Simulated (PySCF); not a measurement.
Cu(CO)(OH), CHCuO2 (singlet state).
Bonds: Cu1–C2, Cu1–O4, C2–O3. Hydrogens: H5 on O4.

ESP-fitted charges (e) from the PBE0/pcSseg-1 (pcSseg-2 on Cu) density (PySCF), one withheld:

| atom | bonded to | charge |
| --- | --- | --- |
| Cu1 | C2 O4 | +0.3043 |
| C2 | Cu1 O3 | ? |
| O3 | C2 | -0.1098 |
| O4 | Cu1 H5 | -0.7051 |
| H5 | O4 | +0.3072 |

Q: What is the charge on C2?

A: The charges add up to the total charge, 0. The others sum to -0.2034, which leaves +0.2034 e for C2 (carbon bonded to Cu and O).

Q: Add each hydrogen's charge to the atom that carries it.

A: O4 -0.3979. Atoms without hydrogen keep their charges.

Q: Across which bond do the charges differ most?

A: H5–O4: +0.3072 on H5 against -0.7051 on O4, a difference of 1.0123 e. The lower charge is on the more electronegative element of the two (Pauling values: O 3.44, H 2.20).

Q: Take the bonds between elements whose Pauling electronegativities differ by more than 0.25. In how many does the more electronegative atom carry the lower charge?

A: In 4 of 4.

Q: How much positive and how much negative charge does this set hold in all?

A: +0.8149 e on 3 atoms and -0.8149 e on 2.

The ESP scheme fits charges at the nuclei, held to the total charge, to the electrostatic potential on points at 1.4 to 2.0 times the van der Waals radii. Isolated species at its PBE0-D3(BJ)/def2-SVP geometry, gas phase.

The PBE0/pcSseg-1 Cu:pcSseg-2 NMR shielding run behind this (5 atoms in its input) took 20 s (wall time) on one thread (processor not recorded).
